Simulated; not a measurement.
The numbers below are computed, except where a source is named.
Neutral californium inside a hard spherical wall (all orbitals vanish at R), configuration held at [Rn] 5f10 7s2 and not refilled when levels cross. Level of theory: scalar-relativistic Kohn-Sham, PBEsol, spin-polarised, spherical densities, point nucleus; open shells are filled with parallel spins first (spin-orbit coupling, left out, can overturn this in heavy ions) (a radial shooting solver on a logarithmic mesh with Libxc functionals). Eigenvalues in eV for spin up, with the zero of energy where the potential of the charges vanishes at infinity; a dash marks a level that is unbound or too diffuse for the functional's potential to be trusted. A positive occupied level is held by the wall or, in an anion where self-interaction has pushed it up, behind a barrier. The pressure on the wall is -dE/dV.

R (bohr)  E (hartree)  kinetic (hartree)    e(6s)    e(6p)   e(5f)   e(7s)  e(6d, empty)  e(7p, empty)  pressure (GPa)
free      -32938.0932          40004.722  -57.287  -24.845  -5.035  -4.090        -0.927        -0.855               0
15        -32938.0932          40004.722  -57.286  -24.843  -5.034  -4.089        -0.923        -0.830        0.000108
12        -32938.0930          40004.725  -57.265  -24.823  -5.013  -4.073        -0.893        -0.725         0.00386
10        -32938.0914          40004.741  -57.171  -24.730  -4.921  -3.995        -0.783        -0.450          0.0416
8         -32938.0803          40004.825  -56.771  -24.335  -4.527  -3.620        -0.348         0.483           0.460
7         -32938.0590          40004.956  -56.271  -23.849  -4.035  -3.067         0.205         1.659            1.60
4         -32937.2573          40008.629  -49.865  -17.910   2.559   9.329         8.662        22.690             158
3.5       -32936.4309          40012.300  -45.943  -14.140   6.862  19.301        14.426        37.479             465
3         -32934.4467          40020.811  -38.824   -6.686  14.956  39.775        25.662        65.577            1600
2.5       -32929.0661          40042.330  -24.559   10.033  31.151  85.690        50.179        123.92            6590
1.5       -32843.6939          40337.848   131.56   209.93  161.33  541.58        308.14        646.11          285000

Run times: 11 timed runs behind this took 0.33 to 0.43 s of wall time each (median 0.4 s), on one thread (processor not recorded).
